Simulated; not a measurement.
Pu2+, 92 electrons, occupied as [Rn] 5f6 (the NIST ground configuration).

Method: Dirac Kohn-Sham, PBEsol, spin-unpolarised, spherical densities, finite nucleus; open shells fill j = l - 1/2 first; Fermi nuclear charge, rms radius 5.8948 fm; computed with a radial shooting solver on a logarithmic mesh with Libxc functionals.

Energy parts (hartree):
| part | energy |
|---|---|
| total | -29661.9518 |
| kinetic | 36691.6716 |
| electron-nucleus | -76861.5783 |
| Hartree | 10998.6126 |
| exchange-correlation | -490.6578 |

Orbitals (lengths in bohr, moments of r in powers of bohr; r(max) is where P^2 peaks; r(90%) holds 90 % of the orbital's charge):
| orbital | occ. | eigenvalue (hartree) | <r^4> | <1/r> | r(max) | r(90%) | small-component weight |
|---|---|---|---|---|---|---|---|
| 1s1/2 | 2 | -4477.644 | 1.752e-07 | 127.2 | 0.007820 | 0.0246 | 1.34e-01 |
| 2s1/2 | 2 | -843.5214 | 0.00002349 | 32.33 | 0.04701 | 0.0867 | 3.17e-02 |
| 2p1/2 | 2 | -815.0612 | 0.00001331 | 32.34 | 0.03331 | 0.0749 | 3.19e-02 |
| 2p3/2 | 4 | -658.5591 | 0.00002606 | 23.36 | 0.04251 | 0.0889 | 2.67e-02 |
| 3s1/2 | 2 | -214.6931 | 0.0008345 | 11.74 | 0.1328 | 0.211 | 1.09e-02 |
| 3p1/2 | 2 | -201.4996 | 0.0007032 | 11.66 | 0.1227 | 0.203 | 1.09e-02 |
| 3p3/2 | 4 | -165.2401 | 0.001147 | 9.285 | 0.1409 | 0.229 | 9.36e-03 |
| 3d3/2 | 4 | -144.1032 | 0.0007214 | 9.190 | 0.1081 | 0.204 | 9.26e-03 |
| 3d5/2 | 6 | -136.8299 | 0.0008288 | 8.721 | 0.1130 | 0.211 | 8.88e-03 |
| 4s1/2 | 2 | -55.65486 | 0.01676 | 5.038 | 0.2952 | 0.443 | 3.99e-03 |
| 4p1/2 | 2 | -49.62606 | 0.01693 | 4.932 | 0.2907 | 0.445 | 3.90e-03 |
| 4p3/2 | 4 | -40.06666 | 0.02634 | 4.115 | 0.3259 | 0.497 | 3.31e-03 |
| 4d3/2 | 4 | -30.40631 | 0.02728 | 3.938 | 0.3132 | 0.503 | 3.10e-03 |
| 4d5/2 | 6 | -28.65928 | 0.03079 | 3.773 | 0.3233 | 0.519 | 2.96e-03 |
| 4f5/2 | 6 | -15.94503 | 0.03161 | 3.515 | 0.2734 | 0.523 | 2.62e-03 |
| 4f7/2 | 8 | -15.48124 | 0.03350 | 3.453 | 0.2778 | 0.530 | 2.56e-03 |
| 5s1/2 | 2 | -12.76724 | 0.2947 | 2.252 | 0.6098 | 0.904 | 1.31e-03 |
| 5p1/2 | 2 | -10.37908 | 0.3503 | 2.141 | 0.6257 | 0.945 | 1.22e-03 |
| 5p3/2 | 4 | -8.05481 | 0.5522 | 1.834 | 0.6981 | 1.06 | 1.01e-03 |
| 5d3/2 | 4 | -4.54265 | 0.9237 | 1.611 | 0.7506 | 1.21 | 8.08e-04 |
| 5d5/2 | 6 | -4.19767 | 1.060 | 1.548 | 0.7743 | 1.25 | 7.62e-04 |
| 6s1/2 | 2 | -2.26885 | 7.377 | 0.9380 | 1.298 | 2.03 | 3.12e-04 |
| 6p1/2 | 2 | -1.58229 | 12.09 | 0.8281 | 1.417 | 2.30 | 2.47e-04 |
| 6p3/2 | 4 | -1.21847 | 21.66 | 0.6997 | 1.623 | 2.66 | 1.84e-04 |
| 5f5/2 | 6 | -0.56253 | 12.85 | 0.9844 | 0.9868 | 2.26 | 3.36e-04 |
| 7s1/2 | 0 | -0.52829 | 266.4 | 0.3612 | 3.153 | 4.98 | 5.33e-05 |
| 5f7/2 | 0 | -0.52507 | 15.24 | 0.9533 | 1.008 | 2.35 | 3.18e-04 |
| 6d3/2 | 0 | -0.49283 | 118.8 | 0.4656 | 2.222 | 4.10 | 7.97e-05 |
| 6d5/2 | 0 | -0.46827 | 140.3 | 0.4443 | 2.322 | 4.27 | 7.27e-05 |

The highest occupied level is 5f5/2 at -15.307 eV. For comparison, the ionisation energy in NIST's Atomic Spectra Database is 21.1 eV (semi-empirical). In exact Kohn-Sham theory the highest level is minus the ionisation energy, but local and semilocal functionals leave it too shallow, through self-interaction and a potential that decays too fast; potentials with the right tail come closer. The electron density at the nucleus is 7.234e+06 e/bohr^3. Summed over all electrons, <r^2> = 56.83 bohr^2, which gives a Langevin (diamagnetic) susceptibility term of -45 x 10^-6 cm^3/mol.

Beside tabulated values, note that spin-unpolarised runs miss the spin-polarisation part of the exchange energy of open shells.

The run behind this took 0.17 s (wall time) on one thread (processor not recorded).
